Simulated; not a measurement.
Program: an electronic-structure code. Geometries: PBE0-D4/def2-TZVP. ΔE: electronic, gas phase. CCSD(T)/CBS adds triple-zeta CCSD(T) − MP2 to the extrapolated MP2 energy (def2 sets, frozen cores). Functionals use def2-TZVPP. B3LYP here is the variant with VWN-RPA as its local correlation; programs differ in this. For Se outer-core shells are correlated without core-valence functions, which leaves a few kJ/mol of doubt a bond. Scalar relativity is left out up to krypton. One conformer a species, not always the lowest.

Reaction (redistribution): `OB(O)[Se]C(F)(F)F` + `CO[SiH3]` → `OB(O)O[SiH3]` + `C[Se]C(F)(F)F`

`OB(O)[Se]C(F)(F)F`:

Z-matrix (Å, degrees):
```
C
F 1 1.349
Se 1 1.955 2 112.8
F 1 1.327 2 107.5 3 -120.5
F 1 1.334 2 106.2 3 124.1
B 3 1.986 1 98.3 2 51.1
O 6 1.352 3 112.7 1 170.4
O 6 1.351 3 126.1 1 -10.4
H 7 0.962 6 112.5 3 176.7
H 8 0.960 6 116.1 3 -5.3
```

`CO[SiH3]`:

Cartesian coordinates in Å:
```
C 0.687 0.683 0.957
O -0.552 0.480 0.318
Si -0.747 -0.607 -0.898
H 1.047 -0.235 1.437
H 0.554 1.446 1.726
H 1.451 1.030 0.252
H -2.170 -0.536 -1.301
H -0.406 -1.983 -0.439
H 0.136 -0.277 -2.052
```

`OB(O)O[SiH3]`:

Cartesian coordinates in Å:
```
O -0.219 1.403 0.934
B -0.760 0.703 -0.105
O -1.886 1.169 -0.722
O -0.166 -0.456 -0.512
Si 1.183 -1.220 0.061
H -0.713 2.200 1.138
H -2.172 0.593 -1.435
H 2.376 -0.350 -0.076
H 1.002 -1.605 1.483
H 1.354 -2.438 -0.768
```

`C[Se]C(F)(F)F`:

```xyz
9

C     0.918    0.578    0.993
Se    1.076   -0.570   -0.564
C    -0.831   -0.582   -0.979
F    -1.570   -1.085    0.013
F    -1.028   -1.332   -2.062
F    -1.309    0.640   -1.231
H     1.931    0.705    1.372
H     0.301    0.100    1.751
H     0.512    1.545    0.706
```

Task: Is it downhill or uphill in electronic energy at CCSD(T)/CBS, and by how much? (Estimate.)

Result: Computed: Downhill: ΔE = -1.39 eV.

Task: What do these levels give: B3LYP-D4, B2PLYP, SCS-MP2/def2-QZVPP, HF/CBS(def2), MP2/CBS(def2), CCSD/CBS(def2)? (Estimate.)

Result: Computed: B3LYP-D4 -1.34, B2PLYP -1.39, SCS-MP2/def2-QZVPP -1.42, HF/CBS(def2) -1.53, MP2/CBS(def2) -1.41, CCSD/CBS(def2) -1.43 eV.

Largest T1 diagnostic among the species: 0.012.

In def2-TZVPP, CCSD(T) changes the Hartree–Fock value by +0.13 eV (the triples alone add +0.03 eV) and MP2 changes it by +0.12 eV. From PBE to PBE0 (25 % exact exchange), in def2-TZVPP and without D4, ΔE moves by −0.07 eV.

Wall times of runs on species here (9 to 10 atoms): PBE0-D4/def2-TZVPP single point (4 runs), 2 to 3.2 s each on 2 to 4 threads, plus one NVIDIA H100 GPU for one of the runs; MP2/def2-QZVPP single point (4 runs), 5.5 to 24 s each on 2 to 4 threads, plus one NVIDIA H100 GPU for one of the runs; PBE0-D4/def2-TZVP relaxation (4 runs), 15 to 30 s each on 2 to 4 threads, plus one NVIDIA H100 GPU for one of the runs; PBE0-D4/def2-TZVP vibrational analysis (3 runs), 80 s to 2.4 min each on 2 to 4 threads. They ran on various AMD EPYC and Arm Neoverse processors (where recorded). Some hosts and some GPUs were shared with other jobs. The program was a development build.
